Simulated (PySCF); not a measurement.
Ionisation energy of No⁹⁷⁺ by level of theory

No⁹⁷⁺ [He] 2s2 2p1 (2P) → No⁹⁸⁺ [He] 2s2 (1S), as a difference of total energies. All numbers are calculated (PySCF 2.14, the non-relativistic Hamiltonian (point nucleus), in an uncontracted even-tempered set (17 s from 93 bohr⁻², ratio 2.2; 10 p from 120 bohr⁻², ratio 2.2; 5 d from 440 bohr⁻², ratio 2.4; 5 f from 660 bohr⁻², ratio 2.4; 4 g from 990 bohr⁻², ratio 2.4)). Correlated levels: nothing frozen; virtual orbitals above 40 to 60 times the deepest correlated orbital energy dropped. The calculations carry no spin-orbit coupling.

```tsv
method	ionisation energy (eV)
UHF	33294.1
LDA	33278.8
PBE	33295.6
r2SCAN	33299.5
M06	33293.3
MP2 (all electrons)	33288.7
SCS-MP2 (all electrons)	33287.4
```

Question: Estimate what PBE0 gives.

Answer: 33295.4 eV, closest to PBE among the rows shown.

Question: Estimate what r2SCAN0 gives.

Answer: 33298.4 eV, closest to r2SCAN among the rows shown.

A first-order spin-orbit estimate (lowest level to lowest level, LS coupling) adds 2184.8 eV.

The gap to the reference is mostly relativistic.

First order in ζ underestimates the shift of j = l − 1/2 levels at high Z.

For comparison: 41200 ± 400 eV (theoretical estimate listed by NIST; NIST Atomic Spectra Database, ionization energies).
